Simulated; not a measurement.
Ln(fmdH)3: PBE-D4/def2-TZVP single points on relaxed structures, gas phase. Core potentials for Ce, Dy, Er, Gd, Ho, Nd, Pr, Sm, Tb, Tm, Yb, no spin–orbit coupling. HOMO and LUMO are taken over both spins. With an open 4f shell the SCF may have ended above the lowest state. The structures are stationary points that may keep the symmetry of their start. Remarks come from the PBE and PBE0 runs and from stability tests at other levels; not every state was tested.

**Question.** Estimate the order by LUMO (eV), lowest first.
A. Ho(fmdH)3 (C3H9HoN6) (quintet)
B. Ce(fmdH)3 (C3H9CeN6) (doublet)
C. Pr(fmdH)3 (C3H9N6Pr) (triplet)
D. Tm(fmdH)3 (C3H9N6Tm) (triplet)
E. Dy(fmdH)3 (C3H9DyN6) (sextet)
F. Gd(fmdH)3 (C3H9GdN6) (octet)
G. Sm(fmdH)3 (C3H9N6Sm) (sextet)
H. Tb(fmdH)3 (C3H9N6Tb) (septet)
I. Er(fmdH)3 (C3H9ErN6) (quartet)
J. Nd(fmdH)3 (C3H9N6Nd) (quartet)

**Answer.** D (-4.54), G (-4.28), I (-4.09), E (-3.86), A (-3.72), J (-3.38), H (-3.12), C (-3.06), F (-2.46), B (-1.95).

In full:

```csv
species,atoms,state,geometry,HOMO (eV),LUMO (eV),gap (eV),point group (within 0.1 Å),remarks
Ce(fmdH)3 (C3H9CeN6),19,doublet,r2SCAN-D4/def2-SVP,-2.61,-1.95,0.66,–,–
Pr(fmdH)3 (C3H9N6Pr),19,triplet,PBE-D4/def2-SVP,-3.66,-3.06,0.60,–,–
Nd(fmdH)3 (C3H9N6Nd),19,quartet,PBE-D4/def2-SVP,-4.64,-3.38,1.26,C3,–
Sm(fmdH)3 (C3H9N6Sm),19,sextet,r2SCAN-D4/def2-SVP,-4.79,-4.28,0.51,–,spin-contaminated (⟨S²⟩ up to 8.90)
Gd(fmdH)3 (C3H9GdN6),19,octet,PBE-D4/def2-SVP,-4.95,-2.46,2.50,D3,–
Tb(fmdH)3 (C3H9N6Tb),19,septet,r2SCAN-D4/def2-SVP,-4.06,-3.12,0.93,D3,–
Dy(fmdH)3 (C3H9DyN6),19,sextet,PBE-D4/def2-SVP,-4.69,-3.86,0.83,–,–
Ho(fmdH)3 (C3H9HoN6),19,quintet,PBE0-D4/def2-SVP,-4.96,-3.72,1.24,–,–
Er(fmdH)3 (C3H9ErN6),19,quartet,r2SCAN-D4/def2-SVP,-4.95,-4.09,0.86,–,–
Tm(fmdH)3 (C3H9N6Tm),19,triplet,PBE0-D4/def2-SVP,-4.77,-4.54,0.23,–,–
Yb(fmdH)3 (C3H9N6Yb),19,doublet,PBE-D4/def2-SVP,-4.87,-4.53,0.34,C2,–
```

The gap (eV) runs from 0.23 (Tm(fmdH)3) to 2.50 (Gd(fmdH)3).

Wall-clock times with 19 atoms in the input, where recorded: PBE-D4/def2-TZVP single point (11 runs), 24 s to 6.4 min each; PBE-D4/def2-SVP relaxation (5 runs), 60 s to 4.4 min each; PBE0-D4/def2-TZVP single point (11 runs), 45 s to 19 min each; PBE0-D4/def2-SVP relaxation (2 runs), 7.7 to 13 min each; r2SCAN-D4/def2-SVP relaxation (4 runs), 11 to 23 min each. They ran on 4 threads of various AMD EPYC, Arm Neoverse and Intel Xeon processors. Launch command: `dft run in.yaml --threads 4 --pin off --events-out ev --progress --plain --max-ram 6963MiB`. This isn't a like-for-like benchmark. The hosts were shared, and the program was a development build.
